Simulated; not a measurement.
Species: 2,3,3,3-tetrafluoropropene, C3H2F4 (charge 0, singlet). 
Structure (B3LYP-D3(BJ)/def2-TZVP minimum search):
SMILES: FC(C(=C)F)(F)F
```xyz
9

C      1.8358     0.7748    -0.3567
C      0.8867    -0.1272    -0.2203
F      1.1013    -1.4392    -0.3963
C     -0.5516     0.1397     0.1428
F     -0.7729     1.4505     0.3203
F     -0.8889    -0.4962     1.2785
F     -1.3818    -0.2951    -0.8212
H      1.6153     1.8191    -0.2050
H      2.8402     0.4775    -0.6210
```

Property: vertical ionisation energy (to the doublet state of charge +1; each state is the SCF solution reached for its spin), in eV. Correlated levels leave the core frozen unless marked. UHF or UKS for open shells. Spin-orbit coupling is left out. No relativistic terms. CBS(X,Y): correlation extrapolated as X^-3; Hartree-Fock from the larger set. The bracket is a focal-point correction in the basis named.

| level | program | vertical ionisation energy (eV) |
|---|---|---|
| SVWN5/def2-TZVPD | unnamed code | 11.25 |
| PBE/def2-TZVPD | unnamed code | 10.92 |
| CAM-B3LYP/def2-TZVPD | unnamed code | 11.20 |
| SCS-MP2/aug-cc-pVDZ | unnamed code | 11.28 |
| CCSD/aug-cc-pVDZ | unnamed code | [?] |
| RI-MP2/CBS(aug-cc-pVTZ,aug-cc-pVQZ)+[CCSD(T)-MP2]/aug-cc-pVTZ | unnamed code | [?] |

Q: Fill in the missing entries.

A: 
- CCSD/aug-cc-pVDZ, vertical ionisation energy (eV): 11.17
- RI-MP2/CBS(aug-cc-pVTZ,aug-cc-pVQZ)+[CCSD(T)-MP2]/aug-cc-pVTZ, vertical ionisation energy (eV): 11.45
